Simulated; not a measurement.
System: fluoro(trimethyl)germane, C3H9FGe, net charge 0, singlet state. SMILES: [CH3][Ge]([CH3])([CH3])[F]
Geometry: optimised at B3LYP-D3(BJ)/def2-TZVP.

Property: size of the dipole moment, in D. Conventions: non-relativistic; no spin-orbit coupling; six Cartesian d functions in 6-31G* and its kin unless marked 5d; LANL2DZ with its own core potentials from Na on; dispersion terms only where a functional's name holds one. Ab initio and DFT rows: single points at B3LYP-D3(BJ) geometries.

```
level                            program  size of the dipole moment (D)
-------------------------------  -------  -----------------------------
PBE/STO-3G                       unnamed                           0.90
PBE/3-21G                        unnamed                           2.31
PBE/LANL2DZ                      unnamed                           3.03
PBE/6-31G*                       unnamed                           2.46
PBE/def2-SVP                     unnamed                           2.46
PBE/6-31G* with LANL2DZ past Ar  unnamed                           2.49
```

No value to compare with is used here. The 6 habitual levels span 0.90 (PBE/STO-3G) to 3.03 D (PBE/LANL2DZ).

The sets are all those run for this method; left out are runs that failed, that the program found above a lower state of the same kind, or whose <S^2> lies over 0.5 above the pure value.
